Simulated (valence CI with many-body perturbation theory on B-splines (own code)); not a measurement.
**Level structure of Es59+**

Calculated by valence CI with perturbative core correlation (CI+MBPT): four valence electrons over a frozen Dirac-Fock core [Kr], a basis of 7 s, 7 p, 8 d, 6 f, 4 g, 1 h functions for each j, with the one-electron correlation potential Σ1, the two-electron term Σ2, the three-electron term Σ3, Breit, model QED; selected CI, second order for the rest, scaled by the run's own slope (own B-spline code, finite nucleus).

The last digits are not significant, and no measured levels were compared; by estimate large intervals hold to a few tenths of a per cent, small ones and those within an open d or f shell to about a per cent. Excitations out of the core, of the other parity, are not computed and may begin above about 207 eV (a cautious bound); beyond it only levels of the ground parity were kept, without lifetimes.

Levels 1 to 34 of 34, with energies above the lowest level, (4d3/2^4) J=0. "Leading %" is the weight of the configuration and term that name the level; weights of strongly mixed levels are sums over their largest components and can fall short. In the jj column 3d3/2^4 stands for four electrons in 3d with j = 3/2.

```tsv
No.	Configuration	Term	J	E (cm⁻¹)	Leading %	g	Leading jj
1	4d4	3P	0	0	61		4d3/2^4 (100 %)
2	4d4	5D	1	640560	53	1.492	4d3/2^3 4d5/2 (100 %)
3	4d4	3F	4	700850	27	1.049	4d3/2^3 4d5/2 (100 %)
4	4d4	5D	2	718100	23	1.169	4d3/2^3 4d5/2 (99 %)
5	4d4	3F	3	731640	32	1.089	4d3/2^3 4d5/2 (99 %)
6	4d4	5D	2	1320200	61	1.346	4d3/2^2 4d5/2^2 (99 %)
7	4d4	5D	0	1323400	68		4d3/2^2 4d5/2^2 (99 %)
8	4d4	3H	4	1340600	41	1.131	4d3/2^2 4d5/2^2 (100 %)
9	4d4	5D	3	1347400	47	1.195	4d3/2^2 4d5/2^2 (99 %)
10	4d4	3H	5	1366700	65	1.082	4d3/2^2 4d5/2^2 (100 %)
11	4d4	1I	6	1383800	57	1.063	4d3/2^2 4d5/2^2 (100 %)
12	4d4	3D	1	1391300	47	1.022	4d3/2^2 4d5/2^2 (99 %)
13	4d4	3F	3	1401800	45	1.038	4d3/2^2 4d5/2^2 (99 %)
14	4d4	3G	4	1410100	50	1.032	4d3/2^2 4d5/2^2 (99 %)
15	4d4	3F	2	1416900	35	1.063	4d3/2^2 4d5/2^2 (99 %)
16	4d4	3F	2	1476300	55	0.955	4d3/2^2 4d5/2^2 (99 %)
17	4d4	3F	4	1499800	64	1.167	4d3/2^2 4d5/2^2 (99 %)
18	4d4	1D	2	1563300	54	1.077	4d3/2^2 4d5/2^2 (99 %)
19	4d4	1S	0	1647200	59		4d3/2^2 4d5/2^2 (98 %)
20	4d4	5D	4	2023100	44	1.182	4d3/2 4d5/2^3 (99 %)
21	4d4	5D	3	2027100	38	1.237	4d3/2 4d5/2^3 (99 %)
22	4d4	3D	1	2051100	41	1.077	4d3/2 4d5/2^3 (99 %)
23	4d4	3G	5	2062200	65	1.133	4d3/2 4d5/2^3 (100 %)
24	4d4	3H	6	2066300	57	1.085	4d3/2 4d5/2^3 (100 %)
25	4d4	3F	2	2097800	45	1.049	4d3/2 4d5/2^3 (99 %)
26	4d4	3D	3	2107300	37	1.083	4d3/2 4d5/2^3 (99 %)
27	4d4	1S	0	2139300	63		4d3/2 4d5/2^3 (97 %)
28	4d4	3P	1	2175000	85	1.374	4d3/2 4d5/2^3 (99 %)
29	4d4	3F	3	2177500	62	1.055	4d3/2 4d5/2^3 (100 %)
30	4d4	1G	4	2180300	60	1.051	4d3/2 4d5/2^3 (99 %)
31	4d4	1D	2	2193200	50	1.116	4d3/2 4d5/2^3 (98 %)
32	4d4	3F	4	2755600	45	1.174	4d5/2^4 (99 %)
33	4d4	1D	2	2797700	28	1.152	4d5/2^4 (99 %)
34	4d4	3P	0	2908000	59		4d5/2^4 (98 %)
```

The ionisation energy to 4d3 2D_3/2 of the next ion comes out as 3867.4 eV (NIST: 3866 ± 7 eV (theoretical)). All 34 levels together are meant to be complete up to 1669100 cm⁻¹.

The calculation behind this took 74 s of wall time on one thread of Intel Xeon at 2.3 GHz. The host was shared with other jobs, which can slow a run.
